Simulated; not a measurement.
Calculated with an electronic-structure code (gas phase, PBE0-D4/def2-TZVP geometries, no zero-point term in ΔE). CCSD(T)/CBS is the MP2 limit (def2-TZVPP, def2-QZVPP) plus CCSD(T) − MP2 in def2-TZVPP, frozen cores. def2 core potentials past Kr. For In, Se outer-core shells are correlated without core-valence functions, which leaves a few kJ/mol of doubt a bond. Scalar relativity is left out up to krypton. One conformer a species, not always the lowest.

Reaction (substitution at a C–Se bond): `CC[Se][SiH3]` + `[OH][InH2]` → `CC[O][InH2]` + `[SiH3][SeH]`

`CC[Se][SiH3]`:

Cartesian coordinates in Å:
```
C -0.782 -1.656 1.164
C -0.337 -0.696 0.083
Se 0.428 0.924 0.905
Si 0.943 1.985 -1.029
H 0.056 -1.957 1.796
H -1.207 -2.557 0.715
H -1.544 -1.207 1.804
H -1.174 -0.387 -0.543
H 0.431 -1.140 -0.551
H 1.561 3.281 -0.651
H 1.899 1.185 -1.841
H -0.273 2.224 -1.852
```

`[OH][InH2]`:

Cartesian coordinates in Å:
```
O 1.389 -0.131 0.077
In -0.553 0.173 -0.242
H 1.572 -0.608 0.889
H -1.588 -0.457 0.971
H -0.821 1.023 -1.695
```

`CC[O][InH2]`:

Z-matrix (Å, degrees):
```
C
C 1 1.514
H 1 1.095 2 111.3
H 1 1.094 2 110.5 3 119.7
H 1 1.094 2 111.4 3 -120.6
O 2 1.397 1 115.5 3 59.8
H 2 1.100 1 108.9 3 -177.7
H 2 1.100 1 108.9 3 -62.4
In 6 1.986 2 131.2 1 3.0
H 9 1.707 6 107.5 2 -179.7
H 9 1.710 6 118.9 2 0.4
```

`[SiH3][SeH]`:

Z-matrix (Å, degrees):
```
Si
Se 1 2.279
H 1 1.484 2 111.4
H 1 1.484 2 111.5 3 -122.1
H 1 1.483 2 104.9 3 119.0
H 2 1.469 1 93.0 3 60.4
```

```json
{"species": "`CC[Se][SiH3]`", "CCSD(T)/CBS(def2) energy (Eh)": "-2770.72164"}
{"species": "`[OH][InH2]`", "CCSD(T)/CBS(def2) energy (Eh)": "-266.78179"}
{"species": "`CC[O][InH2]`", "CCSD(T)/CBS(def2) energy (Eh)": "-345.28422"}
{"species": "`[SiH3][SeH]`", "CCSD(T)/CBS(def2) energy (Eh)": "-2692.20088"}
```

Q: Work out ΔE.

A: ΔE = (-345.28422) + (-2692.20088) − (-2770.72164) − (-266.78179) = 0.01833 Eh = +48.1 kJ/mol.

Largest T1 diagnostic among the species: 0.017.

At CCSD(T), def2-SVP lies −28.0 kJ/mol from the extrapolated value and def2-TZVPP −1.5 kJ/mol. In def2-TZVPP, CCSD(T) changes the Hartree–Fock value by +12.1 kJ/mol (the triples alone add +1.6 kJ/mol) and MP2 changes it by +22.2 kJ/mol. Leaving LDA and LC-ωPBE aside and taking each functional with its dispersion term where it has one, the values, not all of them listed here, spread over 10.2 kJ/mol, from CAM-B3LYP-D4 to revPBE-D4. LDA lies −9.1 kJ/mol from PBE without D4.

Wall-clock times of runs on species here (5 to 12 atoms): revPBE-D4/def2-TZVPP single point (4 runs), 0.9 to 2.8 s each on 2 to 4 threads; PBE0-D4/def2-TZVPP single point (4 runs), 0.96 to 4.4 s each on 2 to 4 threads; LC-wPBE/def2-TZVPP single point (3 runs), 1 to 4.1 s each on 2 to 4 threads; CCSD(T)/def2-QZVPP single point, 5 s on one NVIDIA H100 GPU, with 2 threads; PBE0-D4/def2-TZVP relaxation (4 runs), 6.5 to 29 s each on 2 to 4 threads; PBE0-D4/def2-TZVP vibrational analysis (4 runs), 24 s to 5.3 min each on 2 to 4 threads. They ran on AMD EPYC 7R13 or Arm Neoverse V1 (where recorded). Some hosts and some GPUs were shared, so the times are rough. The program was a development build.
